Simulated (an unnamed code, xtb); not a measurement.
Ligand exchange: BrF + C2H8Si2 → SiH3F + C2H5BrSi

Species: BrF, singlet; C2H8Si2 `C=C[SiH2][SiH3]`, singlet; SiH3F `F[SiH3]`, singlet; C2H5BrSi `C=C[SiH2]Br`, singlet. The partners trade Br for SiH3: F–Br and Si–SiH3 bonds give way to F–SiH3 and Si–Br.

Shapes, held fixed at every level: PBE0-D4/def2-TZVP. Flexible molecules stand in one conformer, not always the lowest. Programs: unnamed code, xtb 6.7.1. The zero-point and thermal change to 298 K, harmonic and unscaled (PBE0-D4/def2-TZVP), is +4.7 kJ/mol.

```csv
level,kind,ΔH(298 K) (kJ/mol),less CCSD(T)/def2-TZVPP,core time (sum over the molecules)
GFN2-xTB,semi-empirical,-475.9,-14.6,–
HF/def2-TZVPP,Hartree–Fock,-504.7,-43.4,–
PBE-D4/def2-TZVPP,GGA,-414.3,+47.0,24 s
BHLYP-D4/def2-TZVPP,global hybrid,-473.7,-12.4,28 s
wB97M-V/def2-TZVPP,range-separated hybrid,-458.6,+2.7,1.7 min
wB97X-V/def2-TZVPP,range-separated hybrid,-450.0,+11.3,72 s
B2PLYP/def2-TZVPP,double hybrid,-462.3,-1.0,51 s
CCSD/def2-TZVPP,coupled cluster or CI,-468.6,-7.3,–
CCSD(T)/def2-TZVPP,coupled cluster or CI,-461.3,0.0,14 min
```

The highest level, CCSD(T)/def2-TZVPP, gives ΔH(298 K) = -461.3 kJ/mol; the levels span -504.7 to -414.3. The column of differences is taken from that level and isn't an error. No measured value is set beside it here. Relativity is left out for Br. Outer-core shells of Br are correlated, in sets that cover them unevenly. Core time is wall time times threads, on shared x86 and Arm servers, and rough.

Hardware: 48 timed runs behind this, on 1 to 4 threads of various AMD EPYC, Arm Neoverse and Intel Xeon processors (where recorded). Some hosts were shared with other jobs. The unnamed code was a development build.
